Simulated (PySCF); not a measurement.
Compound: C₆H₈F₃P.
Z-matrix (Å and degrees, GFN2-xTB geometry), rows numbered from 1:
```
C 
C   1  1.5236
C   2  1.5260  1  111.94
P   2  1.8957  1  112.60  3   125.26
C   4  1.8451  2  101.72  1   -26.78
C   5  1.3131  4   69.04  2   -94.66
C   6  1.4722  4  148.66  5   174.74
F   7  1.3417  6  112.42  4   -34.22
F   7  1.3474  6  112.52  4    85.91
F   7  1.3459  6  112.26  4  -154.42
H   1  1.0885  2  110.05  3    59.57
H   1  1.0890  2  110.81  3   -59.87
H   1  1.0887  2  110.81  3   179.39
H   2  1.0977  1  108.59  3  -119.64
H   3  1.0883  2  110.82  1    59.38
H   3  1.0883  2  110.29  1   -60.14
H   3  1.0890  2  110.77  1   179.94
H   5  1.0683  4  148.41  6  -177.50
```

NICS is the negative of the GIAO shielding at a point without a nucleus: at the ring centre (0) and 1 Å above and below it (1); zz is the component along the ring normal. Level: GIAO PBE0/pcSseg-1 (PySCF, non-relativistic, gas phase) on the GFN2-xTB geometry, one conformer.

Ring bond lengths (Å), with Mayer bond orders in brackets: P4–C5 1.845 (0.90), C5–C6 1.313 (1.67), C6–P4 1.843 (0.84).

Give the NICS values of each ring in ppm.

```tsv
ring	type	NICS(0)	NICS(1), two faces	NICS(1)zz, two faces	rms pucker (Å)	centre to ring atoms, mean (Å)
P4–C5–C6	3-membered ring with P; formal bonds 1 double, 2 single	-25.4	-7.5 / -9.8	-14.3 / -21.4	0.00	0.96
```

What do they say, and how far can they be read as aromaticity?

- P4–C5–C6: mean NICS(1)zz -17.9 ppm, shielded. C2, outside the ring, lies 1.78 Å from a NICS(1) probe. The two faces differ by 7.1 ppm, so no symmetry operation interchanges them. NICS(0) lies 17 ppm below the mean NICS(1).

How equal are the bonds by HOMA? HOMA takes Krygowski's 1993 parameters.

- P4–C5–C6: HOMA -1.17; the largest term is that of P4–C5, α(R − Ropt)² = 2.57.

At the second NICS(1) probe listed for ring P4–C5–C6, 1 Å off the ring, what do the in-plane components average?

The isotropic value is a third of the trace: (3 × -9.8 − (-21.4))/2 = -4.0 ppm.

Time: 51 s wall. Hardware: an x86-64 server with one thread, on a shared host. This is the whole shielding run at PBE0/pcSseg-1, SCF included.
